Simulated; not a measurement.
Values are calculated unless marked as measured or tabulated.
The calcium ion Ca2+, 18 electrons, occupied as [Ne] 3s2 3p5 4p1 (not the ground configuration).

Level of theory: scalar-relativistic Kohn-Sham, MS2 meta-GGA, spin-polarised, spherical densities, finite nucleus; open shells are filled with parallel spins first; meta-GGA in the generalised Kohn-Sham scheme; Fermi nuclear charge, rms radius 3.4776 fm (a radial shooting solver on a logarithmic mesh with Libxc functionals).

Energy parts (eV):
| part | energy |
|---|---|
| total | -18465.458 |
| kinetic | 18592.566 |
| electron-nucleus | -43415.311 |
| Hartree | 7321.430 |
| exchange-correlation | -964.143 |

Orbitals (lengths in bohr, moments of r in powers of bohr):
| orbital | occ. | eigenvalue (eV) | <r^2> |
|---|---|---|---|
| 1s up | 1 | -3988.728 | 0.007926 |
| 1s down | 1 | -3988.363 | 0.007925 |
| 2s up | 1 | -446.9377 | 0.1553 |
| 2s down | 1 | -446.7932 | 0.1552 |
| 2p up | 3 | -363.8946 | 0.1324 |
| 2p down | 3 | -363.4712 | 0.1323 |
| 3s up | 1 | -73.5202 | 1.444 |
| 3s down | 1 | -71.5551 | 1.461 |
| 3p up | 3 | -52.5803 | 1.703 |
| 3p down | 2 | -50.7269 | 1.725 |
| 3d up | 0 | -22.6033 | 2.881 |
| 3d down | 0 | -20.9293 | 2.898 |
| 4s up | 0 | -18.0211 | 10.90 |
| 4p up | 1 | -13.9772 | 14.13 |

The highest occupied level is 4p up at -13.977 eV. The configuration is held as typed, so some empty levels lie below it. Spin moment in Bohr magnetons: 2. The density falls to 0.001 e/bohr^3 at r = 4.34 bohr. The spin density at the nucleus is 0.4755 e/bohr^3 (1s -0.2612, 2s 0.3252, 3s 0.4115). The electron density at the nucleus is 6194 e/bohr^3 (large components only). Summed over all electrons, <r^2> = 26.72 bohr^2, which gives a Langevin (diamagnetic) susceptibility term of -21.2 x 10^-6 cm^3/mol.

Time and hardware: the calculation behind this took 0.18 s on one thread (processor not recorded).
